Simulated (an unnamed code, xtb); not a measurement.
**Redistribution: C2H7ClSi2 + SiH2(SiH3)F → C2H7FSi2 + SiH2(SiH3)Cl**

Species: C2H7ClSi2 `C=C[SiH2][SiH2]Cl`, singlet; SiH2(SiH3)F, singlet; C2H7FSi2 `C=C[SiH2][SiH2]F`, singlet; SiH2(SiH3)Cl, singlet. The partners trade Cl for F; both sit on Si, so the bond types are kept.

Shapes, held fixed at every level: PBE0-D4/def2-TZVP. Flexible molecules stand in one conformer, not always the lowest. Programs: unnamed code, xtb 6.7.1. The zero-point and thermal change to 298 K, harmonic and unscaled (PBE0-D4/def2-TZVP), is 0.0 kJ/mol.

Task: Estimate ΔH(298 K) of this reaction.

Result: The highest level, CCSD(T)/CBS estimate, gives ΔH(298 K) = +1.6 kJ/mol; the levels span +0.3 to +1.9. That is about zero within the method's error. The column of differences is taken from that level and isn't an error. No measured value is set beside it here. The CBS estimate extrapolates MP2 from def2-TZVPP and def2-QZVPP and adds CCSD(T) − MP2 in the triple-zeta set, cores frozen.

```
               level                   kind  ΔH(298 K) (kJ/mol)  less CCSD(T)/CBS estimate
            GFN0-xTB         semi-empirical                +0.3                       -1.3
       HF/def2-TZVPP           Hartree–Fock                +0.8                       -0.8
   PBE-D4/def2-TZVPP                    GGA                +1.5                       -0.1
   B2PLYP/def2-TZVPP          double hybrid                +1.2                       -0.4
    CCSD(T)/def2-SVP  coupled cluster or CI                +1.9                       +0.3
       CCSD/def2-SVP  coupled cluster or CI                +1.8                       +0.2
     CCSD/def2-TZVPP  coupled cluster or CI                +1.5                       -0.1
CCSD(T)/CBS estimate  coupled cluster or CI                +1.6                        0.0
```

Cost: PBE0-D4/def2-TZVP vibrational analysis in the unnamed code (4 runs, 8 to 12 atoms), 40 s to 3.5 min each on 2 to 4 threads. Each time covers all that its run computed. Some hosts were shared with other jobs. The unnamed code was a development build.
